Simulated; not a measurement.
All-electron atom: Th88+ in [He].

Method: scalar-relativistic Kohn-Sham, PBEsol, spin-polarised, spherical densities, finite nucleus; Fermi nuclear charge, rms radius 5.7848 fm; computed with a radial shooting solver on a logarithmic mesh with Libxc functionals.

Energy parts (hartree):
total: -9152.2514
kinetic: 12058.9181
electron-nucleus: -21282.4610
Hartree: 136.5888
exchange-correlation: -65.2973

Orbitals (lengths in bohr, moments of r in powers of bohr; <r^-3> diverges for s and p1/2; r(max) is where P^2 peaks):
orbital  occ.  eigenvalue (hartree)    r(max)  <r^-3>       <r^4>
1s          2             -4517.138  0.008436       -   2.149e-07
2s          0             -1151.632   0.04857       -  0.00002508
2p          0             -1037.427   0.04066   48980  0.00002067

The highest occupied level is 1s at -122918 eV. The density falls to 0.001 e/bohr^3 at r = 0.11 bohr. The electron density at the nucleus is 4.804e+06 e/bohr^3 (large components only).

The calculation behind this took 0.07 s on one thread (processor not recorded).
